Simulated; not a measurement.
InH2(NMe2) (C₂H₈InN). Charge 0, multiplicity 1. Geometry B3LYP-D4/def2-SVP.

```xyz
12

In    1.580   -0.401   -1.274
H     1.761    0.753   -2.541
H     2.458   -1.828   -0.864
N     0.018    0.001   -0.006
C    -0.329   -0.835    1.120
C    -0.861    1.138   -0.160
H    -0.302   -0.273    2.079
H     0.366   -1.684    1.216
H    -1.355   -1.253    1.031
H    -0.562    1.759   -1.019
H    -1.917    0.832   -0.322
H    -0.858    1.790    0.739
```

In the def2 sets In takes a core potential; there is no spin–orbit coupling. B3LYP takes the VWN-RPA correlation.

(1) Estimate the orbital energies around the gap (eV) with PBE-D4/def2-SVP, PBE-D4/def2-TZVP, PBE-D4/def2-TZVPD, r2SCAN-D4/def2-TZVP, B3LYP-D4/def2-TZVP.

Answers

(1) 
| orbital | PBE-D4/def2-SVP | PBE-D4/def2-TZVP | PBE-D4/def2-TZVPD | r2SCAN-D4/def2-TZVP | B3LYP-D4/def2-TZVP |
| --- | --- | --- | --- | --- | --- |
| HOMO−5 | -9.54 | -9.60 | -9.61 | -9.94 | -10.78 |
| HOMO−4 | -9.08 | -9.14 | -9.15 | -9.46 | -10.37 |
| HOMO−3 | -8.70 | -8.73 | -8.74 | -9.02 | -9.92 |
| HOMO−2 | -7.06 | -7.11 | -7.12 | -7.43 | -8.14 |
| HOMO−1 | -7.04 | -7.10 | -7.11 | -7.34 | -8.13 |
| HOMO | -4.71 | -4.79 | -4.81 | -4.94 | -5.73 |
| LUMO | -1.82 | -1.91 | -1.94 | -1.66 | -1.51 |
| LUMO+1 | -0.50 | -0.73 | -0.82 | -0.43 | -0.16 |
| LUMO+2 | 0.28 | -0.04 | -0.42 | 0.48 | 0.38 |
| LUMO+3 | 1.41 | 0.89 | 0.05 | 1.69 | 1.19 |
| LUMO+4 | 1.70 | 0.91 | 0.53 | 1.88 | 1.35 |
| LUMO+5 | 2.68 | 1.70 | 0.56 | 2.55 | 2.13 |

Wall times with 12 atoms in the input: PBE-D4/def2-SVP single point, 1.1 s; PBE-D4/def2-TZVP single point, 1.8 s; B3LYP-D4/def2-TZVP single point, 2.5 s; PBE-D4/def2-TZVPD single point, 2.8 s; r2SCAN-D4/def2-TZVP single point, 4.3 s. They ran on 4 threads of Arm Neoverse V2. Launch command: `dft run in.yaml --threads 4 --pin off --events-out ev --progress --plain --max-ram 3916MiB`. Each time covers all that its run computed. The hosts were shared, and the program was a development build.
